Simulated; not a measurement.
Stretching the Ga1–H2 bond in CH5GaO (SMILES [CH3][GaH][OH]) (multiplicity 1 held, fragments rigid). Energies count from the point at 1.570 Å.
Geometry at that point (charge 0, multiplicity 1):
| atom | x (Å) | y (Å) | z (Å) |
|---|---|---|---|
| Ga | -0.2039 | -0.2009 | -0.1879 |
| H | -1.1241 | -1.1816 | -0.9986 |
| C | 0.2337 | 1.6848 | -0.5235 |
| H | 0.7101 | 1.7996 | -1.4987 |
| H | 0.9079 | 2.0550 | 0.2475 |
| H | -0.6724 | 2.2933 | -0.5268 |
| O | 0.5892 | -0.8806 | 1.2853 |
| H | 0.3833 | -1.8034 | 1.4613 |

Restricted levels (R-, RO-) in cc, def2 and unpolarised 6-31G sets keep to the state of the molecule at rest. Active spaces are followed from a long bond inwards. Curves can end on different states.

Frozen-core correlation. Filled d and f shells under p-block atoms count as core.

Run with an electronic-structure code. Values without a source in brackets are computed.

R-PBE/cc-pVTZ gives 100.71 kcal/mol for the energy at R = 5.025 Å.

Question: How do the other levels lie against it? Give each less PBE: R-r2SCAN/cc-pVTZ, R-B3LYP/cc-pVTZ, R-wB97X-V/cc-pVTZ, R-MP2/cc-pVTZ, R-CCSD(T)/cc-pVTZ, SC-NEVPT2 on CASSCF(2,2)/cc-pVTZ, FIC-MRCISD+Q on CASSCF(2,2)/cc-pVTZ.

Answer: R-r2SCAN/cc-pVTZ 9.32; R-B3LYP/cc-pVTZ 10.70; R-wB97X-V/cc-pVTZ 40.59; R-MP2/cc-pVTZ 13.77; R-CCSD(T)/cc-pVTZ -31.80; SC-NEVPT2 on CASSCF(2,2)/cc-pVTZ -22.77; FIC-MRCISD+Q on CASSCF(2,2)/cc-pVTZ -17.76 kcal/mol. 4 of 7 lie above PBE; the widest gap is to R-wB97X-V/cc-pVTZ. At this distance R-CCSD(T) falls below both multireference levels, which is a failure of coupled cluster on a closed-shell reference for a broken bond and not the bond's true energy.

Doubts at one or more of the structures used: a restricted determinant that unrestricted orbitals would lower (R-PBE/cc-pVTZ, R-r2SCAN/cc-pVTZ, R-B3LYP/cc-pVTZ, R-wB97X-V/cc-pVTZ, R-MP2/cc-pVTZ, R-CCSD(T)/cc-pVTZ); other coupled-cluster roots lie near (R-CCSD(T)/cc-pVTZ); T1 above 0.05 (R-CCSD(T)/cc-pVTZ).
